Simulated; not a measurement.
A geometry optimisation was started from the structure below. B2(CH3)4, start arrangement: trans-bent.

```xyz
18

B      0.0000     0.0000    -0.8400
B      0.0000     0.0000     0.8400
C     -0.8800     1.2160    -1.4000
H     -0.5285     1.4925    -2.3942
H     -1.9265     0.9124    -1.4570
H     -0.7854     2.0726    -0.7309
C     -0.8800    -1.2160    -1.4000
H     -0.5285    -1.4925    -2.3942
H     -0.7854    -2.0726    -0.7309
H     -1.9265    -0.9124    -1.4570
C      0.8800     1.2160     1.4000
H      0.5285     1.4925     2.3942
H      1.9265     0.9124     1.4570
H      0.7854     2.0726     0.7309
C      0.8800    -1.2160     1.4000
H      0.5285    -1.4925     2.3942
H      0.7854    -2.0726     0.7309
H      1.9265    -0.9124     1.4570
```
Charge 0, spin multiplicity 1.

Calculation: PBE-D3(BJ)/def2-TZVP, restricted.

After 15 energy evaluations the energy has fallen by 93.0 kcal/mol and the network of the start is kept, and the end is three-dimensional, 17 bonds (2 B with 3 neighbours, 4 C with 4 neighbours). The end point (C2h): saddle of order 1 or more (93i, 27i cm⁻¹; values under 40i may be noise). The lowest imaginary mode moves mainly H4, H8, H16, H12, H10. The symmetry of the start probably held the run here.
Followed downhill from there, the structure relaxes by a further 8.08 kcal/mol and now the bonds are those of the previous point: three-dimensional, 17 bonds (2 B with 3 neighbours, 4 C with 4 neighbours) (now against before: B–B 1.67 against 1.76 Å; C–B–B–C torsions 82/98° against 5/180°). The end point (D2): minimum.

Final geometry:
Bonds (Å): B1–B2 1.670, B1–C3 1.579, B1–C7 1.579, B2–C11 1.579, B2–C15 1.579, C3–H4 1.102, C3–H5 1.109, C3–H6 1.100, C7–H8 1.102, C7–H9 1.109, C7–H10 1.100, C11–H12 1.102, C11–H13 1.109, C11–H14 1.100, C15–H16 1.102, C15–H17 1.109, C15–H18 1.100; angles (°): B2–B1–C3 121.1, B2–B1–C7 121.0, C3–B1–C7 117.9, B1–B2–C11 121.1, B1–B2–C15 121.0, C11–B2–C15 117.9, B1–C3–H4 114.0, B1–C3–H5 104.9, B1–C3–H6 115.9, H4–C3–H5 105.9, H4–C3–H6 109.4, H5–C3–H6 105.8, B1–C7–H8 114.0, B1–C7–H9 104.9, B1–C7–H10 115.9, H8–C7–H9 105.9, H8–C7–H10 109.4, H9–C7–H10 105.8, B2–C11–H12 114.0, B2–C11–H13 104.9, B2–C11–H14 115.9, H12–C11–H13 105.9, H12–C11–H14 109.4, H13–C11–H14 105.8, B2–C15–H16 114.0, B2–C15–H17 104.9, B2–C15–H18 115.9, H16–C15–H17 105.9, H16–C15–H18 109.4, H17–C15–H18 105.8.

Bonds are judged by distance (1.2 times the sum of covalent radii, 1.32 for bridging hydrogen, 1.5 where pieces are held stiffly; atoms across a flat four-ring of two O, N, S or halogen bridges, and doubly bridged s-block atoms, are not joined).

The first relaxation and Hessian took very roughly 6 core-minutes.
